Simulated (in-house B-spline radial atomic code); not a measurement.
Am²⁺. Computed with a B-spline radial atomic code. Model: all-electron spherical atom, spin shells full or empty, radial basis limit, no spin-orbit coupling, Breit or QED, empty-state partial waves extrapolated as (l+1/2)^-4, RPA, G0W0 and static COHSEX of the highest shell as one setting changes (uncorrelated shells keep exact exchange).

Without the two-electron picture change, core correlation of heavy ions comes too large.

Given: element Am; charge 2; filled core Rn; hamiltonian one-electron scalar X2C; mean-field start PBE; highest l of empty states 9; nuclear rms radius 5.9048 fm; highest mean-field shell 5f up.

Shell: 5f 7 0 (electrons up and down).

| lowest nl shells left uncorrelated | RPA correlation energy (hartree) | G0W0 level (eV) | G0W0 minus most complete (meV) | COHSEX level (eV) | linearised minus solved G0W0 (meV) |
| --- | --- | --- | --- | --- | --- |
| 0 | -8.7363 | -23.21 | 0 | -28.382 | -148.5 |
| 1 | -8.432 | -23.21 | 0 | -28.382 | -148.5 |
| 2 | -8.2025 | -23.21 | 0.1 | -28.382 | -148.5 |
| 3 | ? | ? | ? | ? | ? |
| 4 | -7.3385 | -23.209 | 1.2 | -28.38 | -148.4 |
| 5 | -6.6938 | -23.205 | 4.8 | -28.378 | -148.1 |
| 6 | ? | ? | ? | ? | ? |
| 7 | -5.4162 | -23.201 | 9.3 | -28.397 | -147.7 |
| 8 | -4.8422 | -23.192 | 17.7 | -28.371 | -147 |
| 9 | -3.842 | -23.175 | 35.4 | -28.317 | -145.5 |
| 10 | -2.401 | -23.152 | 58.5 | -28.194 | -143.5 |
| 11 | -2.2579 | -23.136 | 74.1 | -28.166 | -142.2 |
| 12 | -1.8019 | -23.085 | 124.9 | -28.058 | -139.1 |
| 13 | -0.92499 | -23.045 | 165.2 | -27.95 | -142.9 |
| 14 | -0.77714 | -22.994 | 215.8 | -27.764 | -146.5 |
| 15 | -0.29001 | -22.922 | 287.9 | -26.955 | -166.2 |

Problem. What follows for lowest nl shells left uncorrelated = 3?

Solution. RPA correlation energy -7.5447 hartree; G0W0 level -23.21 eV; G0W0 minus most complete 0.4 meV; COHSEX level -28.382 eV; linearised minus solved G0W0 -148.5 meV.

Problem. What follows for lowest nl shells left uncorrelated = 6?

Solution. RPA correlation energy -5.6055 hartree; G0W0 level -23.203 eV; G0W0 minus most complete 6.9 meV; COHSEX level -28.405 eV; linearised minus solved G0W0 -147.9 meV.

Time and hardware: 16 timed runs behind this took 2.3 to 15 s of wall time each (median 7.2 s), on one thread of Intel Xeon Platinum 8259CL (Skylake/Cascade Lake). The hosts were shared with other jobs, which can slow a run.
